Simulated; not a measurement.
Reactions of `[InH2][B]1CO1`.

Calculated with an electronic-structure code (gas phase, PBE0-D4/def2-TZVP geometries, no zero-point term in ΔE). CCSD(T)/CBS adds triple-zeta CCSD(T) − MP2 to the extrapolated MP2 energy (def2 sets, frozen cores). This one scheme is used for every species, atoms too. Open shells (•) are unrestricted, without spin–orbit coupling. Spin–orbit coupling would lower the free atoms: a little for B, C, O; strongly for In. def2 core potentials past Kr. For In outer-core shells are correlated without core-valence functions, so the limit isn't a true one: a few kJ/mol of doubt a bond, and 10 to 20 or more in all where bonds break to atoms. One conformer a species, not always the lowest.

**Question.** Order these by ΔE at CCSD(T)/CBS, lowest first. (Estimate.)
A. `[InH2][B]1CO1` + H₂S → `SB1CO1` + `[InH3]`
B. `[InH2][B]1CO1` + `BO` → `BOB1CO1` + `[InH3]`
C. `[InH2][B]1CO1` → B• + C• + 4 H• + In• + O•

**Answer.** B (-72.1 kJ/mol), A (-52.5 kJ/mol), C (+2629.7 kJ/mol).

Largest T1 diagnostic: 0.016, for `[InH2][B]1CO1`.

Wall-clock times of runs on species here (3 to 9 atoms): PBE0-D4/def2-TZVP relaxation (6 runs), 0.6 s to 3.1 min each; PBE0-D4/def2-TZVP vibrational analysis (6 runs), 2.9 s to 2.4 min each. They ran on 2 threads of various Arm Neoverse and Intel Xeon processors (where recorded). Some hosts were shared, and the program was a development build.
